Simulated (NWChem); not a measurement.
System: C4H10N, doublet; SMILES [NH]C(C)(C)C

Excerpt of the output:

```
             Northwest Computational Chemistry Package (NWChem) 7.3.0
             --------------------------------------------------------

 C1  symmetry detected

                             Geometry "geometry" -> ""
                             -------------------------

 Output coordinates in angstroms (scale by  1.889725989 to convert to a.u.)

  No.       Tag          Charge          X              Y              Z
 ---- ---------------- ---------- -------------- -------------- --------------
    1 C                    6.0000    -0.50338350     1.40955233    -0.27554058
    2 C                    6.0000    -0.01431941     0.00197534     0.09619114
    3 C                    6.0000     1.29564986    -0.29393914    -0.69848500
    4 C                    6.0000    -1.04977068    -1.06256322    -0.30792766
    5 N                    7.0000     0.30067003    -0.17937272     1.44734835
    6 H                    1.0000    -0.71135005     1.47529941    -1.34091334
    7 H                    1.0000    -1.41646872     1.63868070     0.27109344
    8 H                    1.0000     0.24779447     2.15636362    -0.02207545
    9 H                    1.0000     1.66130779    -1.28290304    -0.44042569
   10 H                    1.0000     1.08236298    -0.24614054    -1.76286518
   11 H                    1.0000     2.05607821     0.44069799    -0.44647081
   12 H                    1.0000    -0.70723569    -2.04201267     0.01131725
   13 H                    1.0000    -1.99694430    -0.85313531     0.18247125
   14 H                    1.0000    -1.19708309    -1.06099800    -1.38462180
   15 H                    1.0000     0.50779059     0.69960504     1.91562457

 Effective nuclear repulsion energy (a.u.)     190.8351155774

                                Z-matrix (autoz)
                                --------

 Units are Angstrom for bonds and degrees for angles

[...]

      ----------------------
      Optimization converged
      ----------------------

  Step       Energy      Delta E   Gmax     Grms     Xrms     Xmax
  ---- ---------------- -------- -------- -------- -------- --------
@   13    -213.13566029 -5.6D-07  0.00004  0.00001  0.00056  0.00137
                                     ok       ok       ok       ok

                                Z-matrix (autoz)
                                --------

 Units are Angstrom for bonds and degrees for angles

[...]

 Rotational Constants
 --------------------
 A=   0.159659 cm-1  (  0.229708 K)
 B=   0.157907 cm-1  (  0.227188 K)
 C=   0.148431 cm-1  (  0.213554 K)

 Temperature                      =   298.15K
 frequency scaling parameter      =   1.0000

 Zero-Point correction to Energy  =   84.445 kcal/mol  (  0.134572 au)
 Thermal correction to Energy     =   88.766 kcal/mol  (  0.141458 au)
 Thermal correction to Enthalpy   =   89.358 kcal/mol  (  0.142402 au)

 Total Entropy                    =   77.765 cal/mol-K
   - Translational                =   38.725 cal/mol-K (mol. weight =  72.0813)
   - Rotational                   =   25.558 cal/mol-K (symmetry #  =        1)
   - Vibrational                  =   13.482 cal/mol-K

 Cv (constant volume heat capacity) =   25.114 cal/mol-K
   - Translational                  =    2.979 cal/mol-K
   - Rotational                     =    2.979 cal/mol-K
   - Vibrational                    =   19.155 cal/mol-K

[normal modes left out]

 ----------------------------------------------------------------------------
 Normal Eigenvalue ||           Projected Infra Red Intensities
  Mode   [cm**-1]  || [atomic units] [(debye/angs)**2] [(KM/mol)] [arbitrary]
 ------ ---------- || -------------- ----------------- ---------- -----------
    1       -0.000 ||    0.000047           0.001         0.046       0.048
    2        0.000 ||    0.000012           0.000         0.012       0.013
    3        0.000 ||    0.000663           0.015         0.646       0.678
    4        0.000 ||    0.000247           0.006         0.241       0.253
    5        0.000 ||    0.001328           0.031         1.295       1.359
    6        0.000 ||    0.000475           0.011         0.463       0.486
    7      198.765 ||    0.010060           0.232         9.807      10.290
    8      225.238 ||    0.037568           0.867        36.623      38.427
    9      261.388 ||    0.001717           0.040         1.674       1.756
   10      261.985 ||    0.000224           0.005         0.218       0.229
   11      332.307 ||    0.001174           0.027         1.144       1.201
   12      342.089 ||    0.004083           0.094         3.980       4.176
   13      412.017 ||    0.000461           0.011         0.450       0.472
   14      442.536 ||    0.004013           0.093         3.913       4.105
   15      456.211 ||    0.009115           0.210         8.886       9.324
   16      742.677 ||    0.000504           0.012         0.491       0.515
   17      919.801 ||    0.000629           0.015         0.613       0.644
   18      926.290 ||    0.000129           0.003         0.126       0.132
   19      935.069 ||    0.000834           0.019         0.813       0.853
   20      972.128 ||    0.000004           0.000         0.003       0.004
   21     1022.651 ||    0.000127           0.003         0.124       0.130
   22     1037.843 ||    0.013178           0.304        12.846      13.479
   23     1159.827 ||    0.033481           0.772        32.639      34.247
   24     1220.238 ||    0.007551           0.174         7.361       7.724
   25     1251.036 ||    0.014740           0.340        14.369      15.077
   26     1366.711 ||    0.012351           0.285        12.041      12.634
   27     1414.774 ||    0.002278           0.053         2.220       2.330
   28     1424.449 ||    0.008220           0.190         8.013       8.408
   29     1450.492 ||    0.000606           0.014         0.591       0.620
   30     1504.267 ||    0.000207           0.005         0.202       0.212
   31     1514.618 ||    0.000044           0.001         0.043       0.045
   32     1515.090 ||    0.000438           0.010         0.427       0.448
   33     1526.707 ||    0.004701           0.108         4.583       4.809
   34     1530.397 ||    0.006169           0.142         6.014       6.310
   35     1546.000 ||    0.010977           0.253        10.701      11.228
   36     3040.676 ||    0.021223           0.490        20.689      21.708
   37     3043.516 ||    0.029716           0.686        28.969      30.396
   38     3053.809 ||    0.012460           0.287        12.146      12.745
   39     3107.025 ||    0.000221           0.005         0.215       0.226
   40     3111.842 ||    0.047545           1.097        46.349      48.633
   41     3120.204 ||    0.013543           0.312        13.203      13.853
   42     3122.248 ||    0.007347           0.169         7.162       7.515
   43     3126.199 ||    0.049935           1.152        48.679      51.077
   44     3128.719 ||    0.042457           0.980        41.389      43.428
   45     3330.422 ||    0.027133           0.626        26.451      27.754
 ----------------------------------------------------------------------------
```

Level: B3LYP/6-31G* (spherical d), spin-unrestricted. 

Task: Reconstruct the input file.

Result: This is not unique; one that fits is the input that was run:
```
start job
memory heap 200 mb stack 900 mb global 1100 mb
geometry units angstroms
  C      0.163753     1.217658    -0.934811
  C      0.015853     0.041174     0.041228
  C      0.504377    -1.258553    -0.670916
  C     -1.459377    -0.169858     0.425774
  N      0.767465     0.147008     1.216647
  H     -0.435887     1.054422    -1.827211
  H     -0.168930     2.137238    -0.456556
  H      1.203936     1.340213    -1.233541
  H      0.415664    -2.100250     0.008809
  H     -0.107519    -1.430603    -1.552201
  H      1.544980    -1.150883    -0.965885
  H     -1.533612    -0.970470     1.155211
  H     -1.852332     0.739704     0.872733
  H     -2.049492    -0.420349    -0.451718
  H      1.557872     0.778829     1.112520
end
basis spherical
  * library 6-31g*
end
dft
  odft
  mult 2
  xc b3lyp
  iterations 150
end
driver
  maxiter 120
end
task dft optimize
task dft freq
```
